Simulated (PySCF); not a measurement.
Atom-mapped SMILES (the numbers label the heavy atoms): `[CH3:1][b-:2]1[cH:3][cH:4][cH:5][cH:6][c:7]1[CH3:8]`. Each H is labelled by its parent atom.

Geometry: PBE0-D3(BJ)/def2-SVP; GIAO shifts from PySCF 2.14, gas phase, non-relativistic, averaged over equivalent atoms.

At PBE/pcSseg-1 (186 basis functions, 34 s wall time on 1 thread of an Arm Neoverse V2, shared host):
| atoms | δ (ppm) |
| --- | --- |
| C7 | 133.7 |
| C6 | 132.0 |
| C4 | 131.0 |
| C3 | 126.7 |
| C5 | 109.5 |
| C8 | 28.9 |
| C1 | 5.7 |
| B2 | 27.6 |
| H(C4) | 6.78 |
| H(C6) | 6.55 |
| H(C3) | 6.15 |
| H(C5) | 5.68 |
| H(C8) | 2.11 |
| H(C1) | 0.34 |

Scale: TMS for ¹³C (σ = 180.03 ppm), ¹H (σ = 31.20 ppm); ¹¹B (σ = 94.77 ppm) against BF3·OEt2 (reference shieldings calculated alike).

Problem. Predict the values at PBE0/pcSseg-1 on the same geometry.

Solution. 
```csv
atoms,δ at PBE0/pcSseg-1,change
C7,134.8,+1.1
C6,135.5,+3.5
C4,134.8,+3.8
C3,127.6,+0.9
C5,109.6,+0.1
C8,27.9,-1.0
C1,5.5,-0.2
B2,30.1,+2.5
H(C4),6.84,+0.06
H(C6),6.67,+0.12
H(C3),6.14,-0.01
H(C5),5.66,-0.02
H(C8),2.08,-0.03
H(C1),0.33,-0.01
```

Referencing at the same level of theory: ¹³C (184.41 ppm), ¹H (31.27 ppm) against TMS; ¹¹B (100.73 ppm) against BF3·OEt2.

The largest change is at C4 (aromatic CH). Cost: 186 basis functions, 27 s wall time on 1 thread of an Arm Neoverse V2, shared host. The order of the carbon signals changes between the two levels.

A carbon bonded to boron is broadened by the quadrupolar boron nucleus and is often missing from a measured spectrum.
